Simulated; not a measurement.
Species: Lr. Configuration: [Rn] 5f14 7s2 7p1 (the NIST ground configuration). All-electron calculation, scalar-relativistic Kohn-Sham, BLYP, spin-polarised, spherical densities, finite nucleus; open shells are filled with parallel spins first (spin-orbit coupling, left out, can overturn this in heavy ions); Fermi nuclear charge, rms radius 5.95 fm (estimated from 0.836 A^(1/3) + 0.57 fm). Program: a radial shooting solver on a logarithmic mesh with Libxc functionals.

Unscreened Slater integrals over Kohn-Sham orbitals (hartree). They are taken over the spin-up orbitals.

| integral | value |
|---|---|
| F0(7p,7p) | 0.17339 |
| F2(7p,7p) | 0.092312 |
| F0(7p,7s) | 0.20410 |
| G1(7p,7s) | 0.099070 |
| F0(7p,5f) | 0.22813 |
| F2(7p,5f) | 0.025803 |
| G2(7p,5f) | 0.0061633 |
| G4(7p,5f) | 0.0054071 |
| F0(7p,6p) | 0.22364 |
| F2(7p,6p) | 0.041285 |
| G0(7p,6p) | 0.0066227 |
| G2(7p,6p) | 0.0089381 |
| F0(7s,7s) | 0.27117 |
| F0(7s,5f) | 0.34717 |
| G3(7s,5f) | 0.016069 |
| F0(7s,6p) | 0.33487 |
| G1(7s,6p) | 0.035314 |
| F0(5f,5f) | 0.92174 |
| F2(5f,5f) | 0.45536 |
| F4(5f,5f) | 0.29741 |
| F6(5f,5f) | 0.21853 |
| F0(5f,6p) | 0.69061 |
| F2(5f,6p) | 0.29001 |
| G2(5f,6p) | 0.17681 |
| G4(5f,6p) | 0.13161 |
| F0(6p,6p) | 0.59867 |
| F2(6p,6p) | 0.32603 |

Derived for the open shells (J is the average intra-shell exchange parameter used in DFT+U). 7p: J = F2/5 = 0.01846 hartree.

The calculation behind this took 0.52 s on one thread (processor not recorded).
